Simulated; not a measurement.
Two structures of C2H8FSi, doublet, reached by relaxing down either side of one saddle point (PBE0-D4/def2-TZVP). Energies are electronic, without zero-point energy. Program: an electronic-structure code. Basis: def2-TZVPP and def2-QZVPP. Cores are frozen in the correlated methods; orbitals are unrestricted. Extrapolation: Hartree–Fock as exp(−7.88 √X), correlation as X^−2.97. First:

```
12
angstrom
H 0.2760 -0.6134 0.8743
C 0.4970 0.3512 1.3368
Si 0.1529 1.7513 0.1446
C -0.5902 -2.2411 -1.2908
F -0.6995 -1.0168 -1.8011
H 1.5459 0.3517 1.6418
H -0.1169 0.4482 2.2350
H 0.4575 3.0607 0.7860
H 0.9949 1.6310 -1.0753
H -1.2767 1.7625 -0.2652
H 0.2812 -2.7955 -1.6132
H -1.5220 -2.6896 -0.9730
```

Second:

```tsv
atom	x (Å)	y (Å)	z (Å)
H1	-0.0770	-1.8471	0.0778
C2	0.5428	0.6172	1.4289
Si3	0.1738	1.9152	0.1741
C4	-0.4492	-2.0318	-0.9325
F5	-0.6148	-0.8236	-1.5735
H6	1.5296	0.1796	1.5440
H7	-0.1921	0.2786	2.1527
H8	0.4572	3.2679	0.7414
H9	1.0328	1.7434	-1.0250
H10	-1.2605	1.8809	-0.2085
H11	0.2698	-2.6348	-1.4914
H12	-1.4121	-2.5453	-0.8881
```

Question: Which bonds change from the first to the second?

Answer: CH₆Si ([CH3][SiH3]) + CH₂F ([CH2][F]) → CH₅Si ([CH2][SiH3]) + CH₃F ([CH3][F]); bonds formed: H1–C4; bonds broken: H1–C2.

Question: Give the saddle point's structure and its height above each. (To be estimated.)

Answer: By the calculation: 17.56 kcal/mol above the first and 17.99 kcal/mol above the second (CCSD(T) at an estimated basis limit (MP2 extrapolated from triple and quadruple zeta, plus CCSD(T) − MP2 in triple zeta)).
```
12
angstrom
H 0.0003 -0.8357 0.1378
C 0.3654 0.1275 1.0066
Si 0.1439 1.7438 0.1200
C -0.3779 -1.7493 -0.7771
F -0.7296 -1.0415 -1.8783
H 1.3914 -0.1502 1.2488
H -0.3004 -0.0518 1.8509
H 0.5220 2.8968 0.9875
H 1.0001 1.7845 -1.0947
H -1.2771 1.9187 -0.2806
H 0.4969 -2.3708 -0.9691
H -1.2349 -2.2720 -0.3519
```

T1 diagnostic: at most 0.015. ⟨S²⟩ of the unrestricted Hartree–Fock references: 0.76 to 0.79 (a pure state has 0.75). The end structure is not quite a true minimum (one mode of 29i cm⁻¹).

Radical steps of this kind take place in plasma deposition and etching.

Labels in which every atom is bracketed show which atoms are joined, not bond orders.

For scale, one of the runs: CCSD(T)/def2-TZVPP, 247 basis functions, launched by `dft run in.yaml --threads 8 --pin off --events-out ev --progress --plain --max-ram 19148MiB`. The run took 4.7 min on 8 CPU threads of an Arm Neoverse V1 (shared host), with 14 GiB of host memory at its peak.
